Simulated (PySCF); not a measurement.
Mean harmonic wavenumber (cm⁻¹) of eight silicon and germanium compounds: PBE-D3(BJ) beside PBE0-D3(BJ), computed with PySCF for isolated molecules in the bases named; differences from unrounded values. The eight are the first of their class met in an unordered collection, after screening for sound electronic states; none was chosen by its value. Each level has its own optimised geometry.

```
molecule                                                      basis  PBE0-D3(BJ)  PBE-D3(BJ)  difference
---------------------------------------------------------  --------  -----------  ----------  ----------
C3H6O2Si, SMILES C=C1OC([SiH3])O1                          def2-SVP         1208        1159         -49
GeH₄OSe, SMILES O[Se][GeH3]                                def2-SVP         1107        1060         -47
ClH5N2OSi, SMILES N[Si](N)(O)Cl                            def2-SVP         1267        1227         -41
C₄H₁₀OSi, SMILES C[C@H]1OC[Si@H]1C                         def2-SVP         1381        1333         -48
BrFH3NOSi, SMILES [Si](Br)(F)(O)N                          def2-SVP         1106        1068         -37
CH4Cl2OSi, SMILES Cl[Si](O)(Cl)C                           def2-SVP         1152        1115         -37
hexafluorodisilane (F6Si2), SMILES F[Si](F)(F)[Si](F)(F)F  def2-SVP          481         461         -20
H4O2SeSi, SMILES O[SiH](O)[SeH]                            def2-SVP         1127        1085         -42
```

PBE-D3(BJ) lies below PBE0-D3(BJ) in 8 and above it in 0 of the eight; the mean signed difference is -40 and the largest -49 cm⁻¹.
